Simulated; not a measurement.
O+, 7 electrons, occupied as [He] 2s2 2p3.

Calculated with a radial shooting solver on a logarithmic mesh with Libxc functionals: scalar-relativistic Kohn-Sham, r2SCAN, spin-unpolarised, spherical densities, finite nucleus; meta-GGA in the generalised Kohn-Sham scheme; Fermi nuclear charge, rms radius 2.6991 fm.

Energy parts (eV):
part                     energy
total                 -2024.546
kinetic                2022.374
electron-nucleus      -4698.209
Hartree                 864.549
exchange-correlation   -213.260

Orbitals (lengths in bohr, moments of r in powers of bohr; <r^-3> diverges for s and p1/2; r(max) is where P^2 peaks):
| orbital | occ. | eigenvalue (eV) | <r^-3> | r(max) |
|---|---|---|---|---|
| 1s | 2 | -539.3724 | - | 0.1291 |
| 2s | 2 | -41.0609 | - | 0.8536 |
| 2p | 3 | -24.6680 | 6.033 | 0.7895 |

The highest occupied level is 2p at -24.668 eV. The electron density at the nucleus is 322.9 e/bohr^3 (large components only).

Run time: the calculation behind this took 0.04 s on one thread (processor not recorded).
